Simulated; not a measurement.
Relaxed structures of C₂H₃FSi, singlet (PBE0-D4/def2-TZVP; forces vanish, vibrations not checked; lower isomers may exist, and structures with a doubtful reference or unclear bonds are left out; Å). Basis: def2-TZVPP; cores frozen in the correlated methods.

(1) Rank them by CCSD(T) energy, lowest first, and give each one's height above the lowest. Links in brackets join atoms within 1.22 times the sum of their covalent radii (1.1 for two metals). (Judge from chemistry; the value comes from the calculation.)
A.
C₂H₃FSi (C#C[SiH2]F)
```
7
angstrom
F 2.0380 1.8481 0.3685
C -0.1996 0.1925 0.4019
C -1.0139 -0.4270 1.0398
Si 1.0055 1.1118 -0.5996
H -1.7324 -0.9736 1.6076
H 0.3087 2.1412 -1.4000
H 1.7634 0.1743 -1.4555
```
B.
C₂H₃FSi (FC1=C[SiH2]1)
```
7
angstrom
F -0.4340 -2.2079 -0.3483
C -0.2067 -0.9299 -0.1088
C -0.5546 -0.0777 0.8415
Si 0.4885 0.6909 -0.4494
H -1.1310 -0.0725 1.7564
H -0.0819 1.5950 -1.4780
H 1.9197 1.0021 -0.2135
```
C.
C₂H₃FSi (F[SiH]1C=C1)
```
7
angstrom
F -0.5114 -0.8358 -2.2352
C -0.0904 -1.0402 0.6850
C -0.9561 -0.0146 0.5709
Si 0.0542 -0.2080 -0.8822
H -1.7267 0.3928 1.2149
H 1.1576 0.6783 -1.2865
H 0.1043 -1.7764 1.4561
```

No T1 diagnostic of these runs exceeds 0.014.

## Answers

(1) By the calculation: A (0.00 kcal/mol), C (7.32 kcal/mol), B (59.84 kcal/mol). Heights count from the lowest.

For scale, one of the runs: CCSD(T)/def2-TZVPP, 177 basis functions, launched by `dft run in.yaml --threads 2 --pin off --events-out ev --progress --plain --max-ram 4352MiB`. The run took 30 s on 2 CPU threads of an Arm Neoverse V2 (shared host), with 1.6 GiB of host memory at its peak.
